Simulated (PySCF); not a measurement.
Al(Cl)(Me)(SiH3) (CH6AlClSi), SMILES [SiH3][Al]([CH3])[Cl].

The structure is a stationary point at r2SCAN-D4/def2-SVP.

Level of theory: r2SCAN-D4/def2-SVP in PySCF.

Frequencies are harmonic and unscaled.

A small imaginary wavenumber (i) marks a very flat motion, where grid noise or a shallow saddle decides the sign.

| mode | ν (cm⁻¹) | IR (km/mol) | moving atoms (share of kinetic energy) |
|---|---|---|---|
| 1 | 29i | 0.0 | H 97 % |
| 2 | 39 | 0.0 | H 97 % |
| 3 | 97 | 3.8 | Cl 28 %, Si 23 %, H 19 %, Al 16 %, C 14 % |
| 4 | 152 | 7.6 | C 29 %, H 24 %, Cl 21 %, Si 16 %, Al 10 % |
| 5 | 154 | 12.8 | Al 56 %, H 27 %, C 8 % |
| 6 | 347 | 5.7 | Si 41 %, Al 18 %, Cl 16 %, C 15 %, H 10 % |
| 7 | 413 | 4.4 | H 86 %, Si 9 % |
| 8 | 448 | 11.8 | H 82 %, Si 12 % |
| 9 | 515 | 59.9 | Al 46 %, Cl 31 %, H 13 % |
| 10 | 614 | 26.2 | H 74 %, C 17 % |
| 11 | 673 | 73.8 | Al 43 %, C 31 %, H 22 % |
| 12 | 688 | 157.1 | H 60 %, C 24 %, Al 16 % |
| 13 | 848 | 146.1 | H 90 %, Si 9 % |
| 14 | 928 | 38.2 | H 98 % |
| 15 | 933 | 35.0 | H 98 % |
| 16 | 1199 | 26.7 | H 79 %, C 21 % |
| 17 | 1414 | 1.6 | H 96 % |
| 18 | 1416 | 6.5 | H 95 % |
| 19 | 2192 | 54.5 | H 99 % |
| 20 | 2200 | 76.6 | H 96 % |
| 21 | 2203 | 92.3 | H 96 % |
| 22 | 3020 | 1.2 | H 97 % |
| 23 | 3112 | 1.9 | H 91 %, C 9 % |
| 24 | 3143 | 2.0 | H 91 %, C 9 % |
